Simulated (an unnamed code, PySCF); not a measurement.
Energy difference R1 → P1 + P2, each structure at its B3LYP-D3(BJ)/def2-TZVP stationary point, reached from a drawn start (curvature not checked).
P1, CrH2O2 (SMILES [OH][Cr][OH]) (charge 0, multiplicity 5, Z-matrix in Å and degrees):
```
Cr
O 1 1.8099
H 2 0.9611 1 128.15
O 1 1.8099 2 147.58 3 72.39
H 4 0.9611 1 128.14 2 72.02
```
R1, CrH3O3 (SMILES [OH][Cr]([OH])[OH]) (charge 0, multiplicity 4):
| atom | x (Å) | y (Å) | z (Å) |
|---|---|---|---|
| Cr | 0.0264 | -0.0176 | -0.1506 |
| O | 1.7661 | -0.3851 | -0.0463 |
| H | 2.2201 | -0.4876 | 0.7977 |
| O | -0.5415 | 1.6476 | 0.1479 |
| H | -0.6421 | 2.2709 | -0.5810 |
| O | -1.1619 | -1.3123 | -0.4412 |
| H | -1.6670 | -1.7159 | 0.2736 |
P2: OH (SMILES [OH]), charge 0, multiplicity 2.

P less R. No zero-point or thermal terms; open shells are unrestricted; no spin–orbit coupling. One arrangement of each flexible species, with no search for the lowest. The spin states of the d-block species are the ones drawn and need not be the lowest.

Frozen-core correlation throughout. CBS(a, b) extrapolates the correlation energy as X⁻³ and adds the Hartree–Fock energy of set b.

Programs: the unnamed code with Gaussian orbitals; PySCF for the D3/D4 terms. All values are computed, each at the level named.

Task: What is the computed reaction energy (PBE-D4/def2-TZVPP)?

Result: 4.35 eV

Task: Predict the reaction energy from MP2/CBS(def2-TZVPP, def2-QZVPP).

Result: 3.76 eV

Task: What is the computed reaction energy (BHLYP-D4/def2-TZVPP)?

Result: 3.16 eV
